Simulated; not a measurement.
Compare A (`[NH2][GeH2][CH2][SiH3]`) with its isomer B (`N[SiH2][CH2][GeH3]`).

Program: an electronic-structure code. Geometries: PBE0-D4/def2-TZVP. ΔE: electronic, gas phase. CBS: MP2 limit from def2 TZ/QZ plus the TZ coupled-cluster correction, frozen cores. DFT in def2-TZVPP. B3LYP here is the variant with VWN-RPA as its local correlation; programs differ in this. For Ge outer-core shells are correlated without core-valence functions, which leaves a few kJ/mol of doubt a bond. Scalar relativity is left out up to krypton. One conformer a species, not always the lowest.

**Question.** Which isomer does CCSD(T)/CBS put lower? Give the gap. (Estimate.)

**Answer.** Computed: B, by 10.7 kcal/mol.

**Question.** Give E(B) − E(A) in kcal/mol with ωB97M-V, HF/def2-TZVPP, PBE-D4, r2SCAN-D4, B3LYP, CCSD(T)/def2-TZVPP, PBE0-D4. (An estimate is asked.)

**Answer.** The program gave: ωB97M-V -11.1, HF/def2-TZVPP -10.9, PBE-D4 -10.4, r2SCAN-D4 -11.2, B3LYP -11.1, CCSD(T)/def2-TZVPP -9.8, PBE0-D4 -10.8. None reverses the order clearly.

Largest T1 diagnostic: 0.011.

In def2-TZVPP, CCSD(T) changes the Hartree–Fock value by +1.1 kcal/mol (the triples alone add +0.2 kcal/mol) and MP2 changes it by +0.9 kcal/mol.

Wall-clock times of runs on species here (13 atoms): PBE-D4/def2-TZVPP single point (2 runs), 2.6 to 3.3 s each; CCSD(T)/def2-TZVPP single point (2 runs), 3.9 to 5.2 min each. They ran on 4 threads of Arm Neoverse V1 or Arm Neoverse V2. The hosts were shared, and the program was a development build.
